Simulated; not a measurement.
Ionisation ladder of bismuth, from Bi to Bi10+. Each ion is in the ground configuration listed by NIST, and IE = E(next ion) - E(this ion). Method: Dirac Kohn-Sham, PBE, spin-unpolarised, spherical densities, finite nucleus; open shells fill j = l - 1/2 first; Fermi nuclear charge, rms radius 5.5211 fm; computed with a radial shooting solver on a logarithmic mesh with Libxc functionals.

[
 {"species": "Bi", "configuration": "[Hg] 6p3", "E (hartree)": "-21574.9403", "IE, Delta-SCF (eV)": "6.922", "IE, NIST (eV)": "7.286", "kind": "exp.", "error (eV)": "-0.364"},
 {"species": "Bi+", "configuration": "[Hg] 6p2", "E (hartree)": "-21574.6859", "IE, Delta-SCF (eV)": "16.656", "IE, NIST (eV)": "16.703", "kind": "exp.", "error (eV)": "-0.047"},
 {"species": "Bi2+", "configuration": "[Hg] 6p1", "E (hartree)": "-21574.0739", "IE, Delta-SCF (eV)": "25.363", "IE, NIST (eV)": "25.571", "kind": "exp.", "error (eV)": "-0.208"},
 {"species": "Bi3+", "configuration": "[Hg]", "E (hartree)": "-21573.1418", "IE, Delta-SCF (eV)": "45.372", "IE, NIST (eV)": "45.4", "kind": "exp.", "error (eV)": "+0.002"},
 {"species": "Bi4+", "configuration": "[Xe] 4f14 5d10 6s1", "E (hartree)": "-21571.4744", "IE, Delta-SCF (eV)": "56.500", "IE, NIST (eV)": "54.86", "kind": "exp.", "error (eV)": "+1.644"},
 {"species": "Bi5+", "configuration": "[Xe] 4f14 5d10", "E (hartree)": "-21569.3981", "IE, Delta-SCF (eV)": "87.981", "IE, NIST (eV)": "88", "kind": "semi-emp.", "error (eV)": "-0.419"},
 {"species": "Bi6+", "configuration": "[Xe] 4f14 5d9", "E (hartree)": "-21566.1648", "IE, Delta-SCF (eV)": "105.76", "IE, NIST (eV)": "103", "kind": "theory", "error (eV)": "+2.8"},
 {"species": "Bi7+", "configuration": "[Xe] 4f14 5d8", "E (hartree)": "-21562.2781", "IE, Delta-SCF (eV)": "124.24", "IE, NIST (eV)": "122", "kind": "theory", "error (eV)": "+2.2"},
 {"species": "Bi8+", "configuration": "[Xe] 4f14 5d7", "E (hartree)": "-21557.7125", "IE, Delta-SCF (eV)": "143.34", "IE, NIST (eV)": "143", "kind": "theory", "error (eV)": "+0.3"},
 {"species": "Bi9+", "configuration": "[Xe] 4f14 5d6", "E (hartree)": "-21552.4446", "IE, Delta-SCF (eV)": "163.05", "IE, NIST (eV)": "161", "kind": "theory", "error (eV)": "+1.9"},
 {"species": "Bi10+", "configuration": "[Xe] 4f14 5d5", "E (hartree)": "-21546.4528", "IE, Delta-SCF (eV)": "183.30", "IE, NIST (eV)": "183", "kind": "theory", "error (eV)": "+0.3"}
]

Reference values: NIST Atomic Spectra Database (exp. = measured, semi-emp. = semi-empirical, theory = theoretical value adopted there). Errors are taken from the NIST values before rounding. The ionisation energy per charge of the ion left behind rises most, in proportion, at Bi3+ ([Hg]), from 8.454 to 11.343 eV. Against the entries that are not theoretical the mean signed error is -0.6 % and the largest -5.0 %. Spin polarisation and multiplet splitting are left out, so open shells lie too high by an amount that depends on their filling.

Beside tabulated values, note that spin-unpolarised runs miss the spin-polarisation part of the exchange energy of open shells.

Run times: 12 timed runs behind this took 0.14 to 2.7 s of wall time each (median 0.15 s), on one thread (processor not recorded).
